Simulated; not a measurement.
Computed with PBE-D3(BJ)/def2-SVP. No frequencies were computed at this level.

Input:
```yaml
crystal:
  periodic: [false, false, false]
  atoms:
    - { symbol: O, position_ang: [3.690619, -0.203885, -0.260131] }
    - { symbol: C, position_ang: [2.488878, -0.137495, -0.175423] }
    - { symbol: C, position_ang: [1.530353, -1.273882, -0.021196] }
    - { symbol: C, position_ang: [0.285704, -0.760118, 0.034106] }
    - { symbol: C, position_ang: [-0.999257, -1.376915, 0.174801] }
    - { symbol: C, position_ang: [-2.103761, -0.603848, 0.200762] }
    - { symbol: C, position_ang: [-2.032173, 0.832334, 0.090764] }
    - { symbol: C, position_ang: [-0.856878, 1.479456, -0.043968] }
    - { symbol: C, position_ang: [0.359704, 0.724463, -0.079598] }
    - { symbol: C, position_ang: [1.648596, 1.098264, -0.202878] }
    - { symbol: H, position_ang: [1.836339, -2.300613, 0.030826] }
    - { symbol: H, position_ang: [-1.054607, -2.452019, 0.257273] }
    - { symbol: H, position_ang: [-3.082335, -1.048979, 0.306113] }
    - { symbol: H, position_ang: [-2.961118, 1.382844, 0.11986] }
    - { symbol: H, position_ang: [-0.805041, 2.554753, -0.126196] }
    - { symbol: H, position_ang: [2.054975, 2.085641, -0.305117] }
basis:
  gaussian: { orbitals: def2-svp }
hamiltonian:
  xc: pbe
  dispersion: d3bj
relax:
  max_steps: 150
```

Output:

```
Functional definition: PBE
1913 factors; their error is unknown
mean field evaluation 1: about -11441.1133 eV, gradient 6.8e1 eV
mean field evaluation 2: about -11435.4750 eV, gradient 8.5e1 eV
mean field evaluation 4: about -11453.3737 eV, gradient 9.3e0 eV
mean field evaluation 8: about -11453.6213 eV, gradient 2.2e-1 eV
mean field evaluation 16: about -11453.5032 eV, gradient 4.1e-3 eV
mean field evaluation 32: about -11451.1149 eV, gradient 9.8e-4 eV
mean field -11453.50321380 eV, -420.9084796437 hartree, gradient 2.3e-5 eV, S^2 0.000000; 3 other end points of the search recorded, 0 dependent functions left out
reference -11453.50324686 eV, -420.9084808586 hartree; 34, 34 occupied and 136, 136 virtual orbitals, 1913 factors
relax step   1: F+E_penalty+E_count = -11454.00535169 eV  Δ(F+E_penalty+E_count) = +0.000e0 eV  max|allowed force component| = 1.396e0 eV/Å  Δτ_max = 0.0000 Å  (129 SCF iters, accepted)
these checks for a lower state are left out or cut short: starts, cluster_reference, orbital_swaps, neighbouring_geometries, increment
1913 factors; their error is unknown
mean field -11453.64466153 eV, -420.9136777520 hartree, gradient 1.6e-5 eV, S^2 0.000000; 0 other end points of the search recorded, 0 dependent functions left out
reference -11453.64469525 eV, -420.9136789911 hartree; 34, 34 occupied and 136, 136 virtual orbitals, 1913 factors
relax step   2: F+E_penalty+E_count = -11454.14397954 eV  Δ(F+E_penalty+E_count) = -1.386e-1 eV  max|allowed force component| = 2.466e-1 eV/Å  Δτ_max = 0.0399 Å  (37 SCF iters, accepted)
these checks for a lower state are left out or cut short: starts, cluster_reference, orbital_swaps, neighbouring_geometries, increment
1913 factors; their error is unknown
mean field -11453.65591288 eV, -420.9140912314 hartree, gradient 1.7e-5 eV, S^2 0.000000; 0 other end points of the search recorded, 0 dependent functions left out
reference -11453.65594683 eV, -420.9140924791 hartree; 34, 34 occupied and 136, 136 virtual orbitals, 1913 factors
relax step   3: F+E_penalty+E_count = -11454.15408663 eV  Δ(F+E_penalty+E_count) = -1.011e-2 eV  max|allowed force component| = 4.969e-2 eV/Å  Δτ_max = 0.0135 Å  (39 SCF iters, accepted)
these checks for a lower state are left out or cut short: starts, cluster_reference, orbital_swaps, neighbouring_geometries, increment
1913 factors; their error is unknown
mean field evaluation 64: about -11453.7765 eV, gradient 5.0e-1 eV
mean field -11453.65607204 eV, -420.9140970805 hartree, gradient 1.3e-5 eV, S^2 0.000000; 0 other end points of the search recorded, 0 dependent functions left out
reference -11453.65610600 eV, -420.9140983285 hartree; 34, 34 occupied and 136, 136 virtual orbitals, 1913 factors
relax step   4: F+E_penalty+E_count = -11454.15419729 eV  Δ(F+E_penalty+E_count) = -1.107e-4 eV  max|allowed force component| = 2.107e-2 eV/Å  Δτ_max = 0.0018 Å  (39 SCF iters, accepted)
these checks for a lower state are left out or cut short: starts, cluster_reference, orbital_swaps, neighbouring_geometries, increment
1913 factors; their error is unknown
mean field -11453.65610575 eV, -420.9140983192 hartree, gradient 1.6e-5 eV, S^2 0.000000; 0 other end points of the search recorded, 0 dependent functions left out
reference -11453.65613971 eV, -420.9140995672 hartree; 34, 34 occupied and 136, 136 virtual orbitals, 1913 factors
relax step   5: F+E_penalty+E_count = -11454.15422891 eV  Δ(F+E_penalty+E_count) = -3.161e-5 eV  max|allowed force component| = 5.144e-3 eV/Å  Δτ_max = 0.0018 Å  (38 SCF iters, accepted)
1913 factors; their error is unknown
mean field evaluation 96: about -11453.7830 eV, gradient 5.7e-2 eV
mean field evaluation 128: about -11449.4502 eV, gradient 2.6e1 eV
mean field -11453.65610575 eV, -420.9140983192 hartree, gradient 1.7e-5 eV, S^2 0.000000; 4 other end points of the search recorded, 0 dependent functions left out
reference -11453.65613971 eV, -420.9140995672 hartree; 34, 34 occupied and 136, 136 virtual orbitals, 1913 factors
Total energy: -11454.15426287 eV, -420.9324052557 hartree
Atom 0 at     3.724782    -0.205770    -0.262509 Å, force     0.005144    -0.000284    -0.000362 eV/Å
Atom 1 at     2.507106    -0.138502    -0.176708 Å, force     0.001413    -0.000082    -0.000152 eV/Å
Atom 2 at     1.551048    -1.297701    -0.021009 Å, force    -0.001778     0.003381    -0.000087 eV/Å
Atom 3 at     0.290497    -0.773985     0.034744 Å, force    -0.002287    -0.000630     0.000266 eV/Å
Atom 4 at    -1.006496    -1.397149     0.176813 Å, force     0.001097    -0.000931    -0.000222 eV/Å
Atom 5 at    -2.127533    -0.612069     0.203127 Å, force     0.000076     0.000006     0.000155 eV/Å
Atom 6 at    -2.054997     0.843129     0.091673 Å, force     0.000076     0.000010     0.000155 eV/Å
Atom 7 at    -0.862065     1.500376    -0.045108 Å, force     0.001182     0.000773    -0.000353 eV/Å
Atom 8 at     0.365849     0.737724    -0.081038 Å, force    -0.002211     0.000886     0.000150 eV/Å
Atom 9 at     1.671545     1.119671    -0.206155 Å, force    -0.002104    -0.003163     0.000414 eV/Å
Atom 10 at     1.865329    -2.346444     0.032015 Å, force    -0.000050    -0.000691     0.000045 eV/Å
Atom 11 at    -1.075466    -2.491974     0.261711 Å, force     0.000443     0.000829    -0.000008 eV/Å
Atom 12 at    -3.120106    -1.075508     0.310894 Å, force    -0.000703    -0.000224    -0.000012 eV/Å
Atom 13 at    -2.996044     1.413394     0.120269 Å, force    -0.000677     0.000288    -0.000051 eV/Å
Atom 14 at    -0.821813     2.596782    -0.128036 Å, force     0.000359    -0.000860     0.000122 eV/Å
Atom 15 at     2.088362     2.128028    -0.310685 Å, force     0.000018     0.000691    -0.000061 eV/Å
Dipole moment:    -0.746388     0.041233     0.052608 e Å
```

Cost: very roughly 80 core-seconds.
